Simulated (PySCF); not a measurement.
A mixed set of molecules.

All values: CAM-B3LYP/def2-SVPD (PySCF) at GFN2-xTB geometries, gas phase, one conformer each. Core orbitals are frozen in the response; Δα² is half the sum of the squared differences of the principal polarisabilities.

Question: Rank by mean static polarisability, highest first.
A. `CSC1=PC=PC(Cl)=P1`
B. `O=COc1cc[n+]([O-])cc1`
C. `C[Si@H](F)[SiH]([SiH3])[SiH3]`
D. `F[SiH2][Si@H]([SiH3])C[SiH3]`
E. `FC[Si@@H]([SiH3])[SiH2][SiH3]`
F. `C/C=C/N([SiH3])[SiH2]F`

Answer: A (24.56 Å³), E (19.39 Å³), C (19.07 Å³), D (18.45 Å³), F (14.12 Å³), B (13.34 Å³).

Question: Rank by HOMO energy, highest first.
A. `S(c1pc(Cl)pcp1)C`
B. `O=COc1cc[n+]([O-])cc1`
C. `F[SiH2][Si@H]([SiH3])C[SiH3]`
D. `C=CS(=O)(=O)Cl`
E. `F[SiH2]C[SiH]([SiH3])[SiH3]`

Answer: A (-7.56 eV), B (-7.85 eV), C (-9.33 eV), E (-9.46 eV), D (-10.62 eV).

Question: Rank by HOMO–LUMO gap, lowest first.
A. `F[SiH2]C[SiH]([SiH3])[SiH3]`
B. `C[Si@H](F)[SiH]([SiH3])[SiH3]`
C. `C(=O)Oc1cc[n+]([O-])cc1`
D. `C/C=C/N([SiH3])[SiH2]F`
E. `S(c1pc(Cl)pcp1)C`
F. `F[SiH2][Si@H]([SiH3])C[SiH3]`

Answer: E (5.82 eV), C (7.31 eV), D (8.36 eV), F (9.13 eV), B (9.50 eV), A (9.89 eV).

All values together:

| SMILES | formula | μ (D) | HOMO (eV) | LUMO (eV) | α (Å³) | Δα (Å³) | electrons | α per electron (Å³) |
| --- | --- | --- | --- | --- | --- | --- | --- | --- |
| FC[Si@@H]([SiH3])[SiH2][SiH3] | CH11FSi4 | 1.49 | -9.33 | 0.29 | 19.39 | 4.35 | 82 | 0.236 |
| O=COc1cc[n+]([O-])cc1 | C6H5NO3 | 4.24 | -7.85 | -0.53 | 13.34 | 8.89 | 72 | 0.185 |
| F[SiH2]C[SiH]([SiH3])[SiH3] | CH11FSi4 | 1.98 | -9.46 | 0.43 | 18.37 | 3.44 | 82 | 0.224 |
| FC[SiH2][SiH2][SiH2][SiH3] | CH11FSi4 | 1.37 | -9.42 | 0.43 | 19.31 | 4.70 | 82 | 0.236 |
| C=CS(=O)(=O)Cl | C2H3ClO2S | 4.45 | -10.62 | -1.11 | 9.69 | 2.91 | 64 | 0.151 |
| C[Si@H](F)[SiH]([SiH3])[SiH3] | CH11FSi4 | 1.70 | -9.38 | 0.12 | 19.07 | 5.14 | 82 | 0.233 |
| F[SiH2][Si@H]([SiH3])C[SiH3] | CH11FSi4 | 2.07 | -9.33 | -0.20 | 18.45 | 5.11 | 82 | 0.225 |
| C/C=C/N([SiH3])[SiH2]F | C3H10FNSi2 | 1.53 | -7.53 | 0.83 | 14.12 | 5.49 | 72 | 0.196 |
| CSc1pcpc(Cl)p1 | C4H4ClP3S | 3.14 | -7.56 | -1.75 | 24.56 | 18.42 | 106 | 0.232 |

Conformers: `[F:1][CH2:2][Si@@H:3]([SiH3:4])[SiH2:5][SiH3:6]` with F1–C2–Si3–Si4 -67°, C2–Si3–Si5–Si6 -64°; `[O:1]=[CH:2][O:3][c:4]1[cH:5][cH:6][n+:7]([O-:8])[cH:9][cH:10]1` with O1–C2–O3–C4 0°, C2–O3–C4–C5 91°; `[F:1][SiH2:2][CH2:3][SiH:4]([SiH3:5])[SiH3:6]` with F1–Si2–C3–Si4 54°, Si2–C3–Si4–Si5 65°; `[F:1][CH2:2][SiH2:3][SiH2:4][SiH2:5][SiH3:6]` with F1–C2–Si3–Si4 -45°, C2–Si3–Si4–Si5 45°, Si3–Si4–Si5–Si6 47°; `[CH2:1]=[CH:2][S:3](=[O:4])(=[O:5])[Cl:6]` with C1–C2–S3–O4 11°; `[CH3:1][Si@H:2]([F:3])[SiH:4]([SiH3:5])[SiH3:6]` with C1–Si2–Si4–Si5 123°; `[F:1][SiH2:2][Si@H:3]([SiH3:4])[CH2:5][SiH3:6]` with F1–Si2–Si3–Si4 -22°, Si2–Si3–C5–Si6 -176°; `[CH3:1]/[CH:2]=[CH:3]/[N:4]([SiH3:5])[SiH2:6][F:7]` with C2–C3–N4–Si5 11°, C3–N4–Si6–F7 175°; `[CH3:1][S:2][c:3]1[p:4][cH:5][p:6][c:7]([Cl:8])[p:9]1` with C1–S2–C3–P4 0°.

How closely does the mean polarisability follow the number of electrons in this set?

The correlation coefficient is 0.95; α per electron runs from 0.151 to 0.236 Å³.

Time and hardware: 9 timed runs behind this (TDDFT CAM-B3LYP/def2-SVPD; inputs of 9 to 17 atoms) needed 19 s to 2.8 min of wall time each (median 1.7 min), on one thread of various Arm Neoverse and Intel Xeon processors (where recorded). Some hosts were shared with other jobs.
